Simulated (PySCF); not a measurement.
## Polarisability and C₆ of Fm⁶⁰⁺ (fermium, charge +60)

[Kr] 4d4, high-spin 5D determinant. Computed with PySCF 2.14 in an uncontracted even-tempered set (17 s from 9.5 bohr⁻², ratio 2.5; 11 p from 12 bohr⁻², ratio 2.5; 8 d from 12 bohr⁻², ratio 2.5; 4 f from 52 bohr⁻², ratio 2.7; 3 g from 78 bohr⁻², ratio 2.7), with the non-relativistic Hamiltonian (point nucleus). Coupled (time-dependent) response in atomic units; α is the mean over directions.

```
method  mean α (bohr³)               α xx, yy, zz  C₆ (like pair)      S(−4)
   UHF         0.01315  0.01372, 0.01372, 0.01200        0.001869  0.0001092
  PBE0         0.01314  0.01373, 0.01373, 0.01195        0.001862  0.0001100
```

S(−4) is the Cauchy moment in α(ω) = α(0) + S(−4) ω² + …

Spin-orbit coupling is absent.

α(iu) at UHF:

```tsv
u (hartree)	α(iu) (bohr³)
0	0.01315
1.00	0.01304
2.00	0.01273
4.00	0.01164
6.00	0.01027
8.00	0.008910
10.0	0.007714
15.0	0.005575
20.0	0.004309
30.0	0.002992
50.0	0.001931
```

For an ion, C₆ is the dispersion term alone; charge-induced terms of lower order in 1/R come first.

The components differ because the open shell of this determinant is not spherical; for a pure term their mean is the scalar polarisability.

A non-relativistic calculation at this Z misses sizeable relativistic shifts. Spin-orbit coupling is strong in this species (close to jj coupling), so the high-spin LS determinant is a model state, not a physical level.
